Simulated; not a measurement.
Species: Po63+. Configuration: [Ar] 3d3. Calculated with a radial shooting solver on a logarithmic mesh with Libxc functionals: scalar-relativistic Kohn-Sham, r2SCAN, spin-polarised, spherical densities, finite nucleus; open shells are filled with parallel spins first (spin-orbit coupling, left out, can overturn this in heavy ions); meta-GGA in the generalised Kohn-Sham scheme; Fermi nuclear charge, rms radius 5.5628 fm.

Normalised radial functions P(r) = r R(r), r in bohr:

```
   r/bohr * 3s down, o 3d down (the largest magnitude, 2.8, reaches the edge; | marks zero, & curves that meet)
0.0007532                             o   *
0.0009576                             o   *
 0.001208                             o    *
 0.001523                             o     *
 0.001921                             o      *
 0.002442                             o       *
 0.003079                             o        *
 0.003883                             o         *
 0.004897                             o         *
 0.006225                             o         *
 0.007851                             o         *
 0.009901                             o        *
  0.01259                             |o    *
  0.01587                             |o *
  0.02002                           * | o
  0.02525                     *       |  o
  0.03209                *            |    o
  0.04047             *               |       o
  0.05104              *              |           o
  0.06437                    *        |                o
  0.08183                             |  *                  o
   0.1032                             |               *         o
   0.1301                             |                         &
   0.1641                             |                      o   *
   0.2086                             |               o   *
   0.2631                             |        o *
   0.3318                             |   &
   0.4218                             |&
    0.532                             &
   0.6709                             &
   0.8461                             &
```

3s down: eigenvalue -8180.7 eV, 2 radial nodes at r = 0.0182, 0.0772 bohr, <r> = 0.161 bohr, 90 % of the charge inside 0.234 bohr. 3d down (empty): eigenvalue -6847.8 eV, 0 radial nodes, <r> = 0.143 bohr, 90 % of the charge inside 0.219 bohr.

The calculation behind this needed 0.13 s on one thread (processor not recorded).
